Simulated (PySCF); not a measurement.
These 3 structures share the formula C4H12Ge. Method: PBE0-D3(BJ)/def2-SVP geometry optimisation, gas phase in PySCF. Energies are electronic, without zero-point or thermal terms, for one conformer each. No frequencies were run at this level. Point groups hold within 0.08 Å.

Question: Rank from lowest to highest electronic energy at this level (kcal/mol).
A. `[CH3:1][CH2:2][GeH:3]([CH3:4])[CH3:5]` with C1–C2–Ge3–C4 63°
B. GeEt2H2 (`[H][Ge]([H])([CH2]C)[CH2]C`)
C. `[CH3:1][CH2:2][C@H:3]([CH3:4])[GeH3:5]` with C1–C2–C3–C4 -176°

Answer: A (0.0), B (7.9), C (11.5).

```json
{"SMILES": "C[CH2][GeH]([CH3])[CH3]", "E (Eh)": "-2235.83860", "E rel (kcal/mol)": "0.0", "dipole (D)": "0.54", "point group": "near Cs", "A, B, C (MHz)": "3803, 2394, 1990"}
{"SMILES": "[H][Ge]([H])([CH2]C)[CH2]C", "E (Eh)": "-2235.82596", "E rel (kcal/mol)": "7.9", "dipole (D)": "0.82", "point group": "near C2v", "A, B, C (MHz)": "10986, 1437, 1335"}
{"SMILES": "CC[C@H](C)[GeH3]", "E (Eh)": "-2235.82021", "E rel (kcal/mol)": "11.5", "dipole (D)": "0.91", "point group": "C1", "A, B, C (MHz)": "3675, 2168, 1468"}
```

Question: How do the relative energies change in single points at CAM-B3LYP/def2-SVPD (no added dispersion term) on the same geometries?

Answer: 
```csv
SMILES,PBE0-D3(BJ)/def2-SVP (kcal/mol),CAM-B3LYP/def2-SVPD (kcal/mol),shift
C[CH2][GeH]([CH3])[CH3],0.0,0.0,0.0
[H][Ge]([H])([CH2]C)[CH2]C,7.9,7.2,-0.7
CC[C@H](C)[GeH3],11.5,11.3,-0.2
```

Each column counts from its own lowest isomer. The order is unchanged; the largest shift is 0.7 kcal/mol.

Wall-clock times with 17 atoms in the input: PBE0-D3(BJ)/def2-SVP geometry optimisation (3 runs), 55 to 64 s each; TDDFT CAM-B3LYP/def2-SVPD (3 runs), 68 s to 4.4 min each. They ran on one thread of Arm Neoverse V2 (where recorded). This isn't a like-for-like benchmark. Some hosts were shared with other jobs.
